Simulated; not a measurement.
B(H)(F)2(HOMe) (CH5BF2O), SMILES CO.FBF (of its parts, which are bonded in the computed structure), neutral, multiplicity 1.

The structure is a stationary point at PBE0-D3(BJ)/def2-SVP. The structure was generated by enumeration; whether it is a known compound was not checked.

Two levels are set side by side: PBE/def2-SVPD and CAM-B3LYP/def2-SVPD. Energy differences of separate SCF runs at the same geometry; the states with an electron removed or added have multiplicity 2 and 2. Differences are taken from unrounded values.

```tsv
quantity	PBE
vertical ionisation energy (eV)	11.06
vertical singlet–triplet gap (eV)	7.08
```

Task: These are the PBE values. What does CAM-B3LYP give? (An estimate is asked for; the answer gives what the named calculation found.)

Result: 
| quantity | CAM-B3LYP | PBE minus CAM-B3LYP |
|---|---|---|
| vertical ionisation energy (eV) | 11.91 | -0.85 |
| vertical singlet–triplet gap (eV) | 8.07 | -0.99 |
